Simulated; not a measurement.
The gradient vanishes at this geometry of CH4Si2.

```xyz
7

C     -0.8788    -0.1317     0.1498
Si    -0.7085     1.7069    -0.4553
Si     0.9615     0.0836    -0.1447
H     -1.2558    -0.2435     1.1763
H     -1.4640    -0.7814    -0.5162
H      1.8180     0.0585     1.0770
H      1.5276    -0.6923    -1.2868
```
Charge 0, spin multiplicity 1.

Question: A frequency calculation with PBE-D3(BJ)/def2-TZVP, restricted follows. What does it show?

Answer: First-order saddle, 136i cm⁻¹. Modes (cm⁻¹): 136i, 281, 398, 431, 479, 580, 733, 788, 801, 871, 1269, 2160, 2185, 3001, 3060. The lowest imaginary mode moves mainly H4, H5, H7, H6. Stepping along it and relaxing lowers the energy by 0.21 kJ/mol: the bonds are kept (that point against this one: sorted bond angles differing by up to 9°; H–C–Si–H torsions 14/15/122/151° against 1/138°), and the point group is then C1 (minimum). The finite-difference Hessian keeps the D3 coordination weights fixed. Another start of this set ends 37.40 kJ/mol lower than the final point (a C–Si–Si ring with one H on carbon and three on silicon; Cs).
